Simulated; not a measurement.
Problem. These are the eigenvalues of the occupied orbitals of an atom or ion with whole-number occupations (hartree). All-electron calculation, scalar-relativistic Kohn-Sham, r2SCAN, spin-unpolarised, spherical densities, finite nucleus; meta-GGA in the generalised Kohn-Sham scheme; Fermi nuclear charge, rms radius of each element as measured or else 0.836 A^(1/3) + 0.57 fm. Program: a radial shooting solver on a logarithmic mesh with Libxc functionals.

1s: -4735.247
2s: -901.9067
2p: -737.9907
3s: -231.7603
3p: -186.5688
3d: -149.7279
4s: -61.18209
4p: -46.39787
4d: -32.30764
4f: -17.72516
5s: -14.22326
5p: -9.57792
5d: -4.85977
6s: -2.48174
6p: -1.39184
5f: -0.60906

Which element is it, and in what charge state? The configuration may be excited.

Solution. Z = 96, curium, charge +2: Cm2+ in [Rn] 5f8. The list shows which subshells hold electrons but not how many an open one holds; the 1s level, -4735.2 hartree, gives Z - s = 97.3 by -(Z - s)^2/2, which with screening and relativity narrows Z to a few neighbours, and the depths of the outer levels then fix element, charge and occupations together.

Timing: the calculation behind this took 0.15 s of wall time on one thread (processor not recorded).
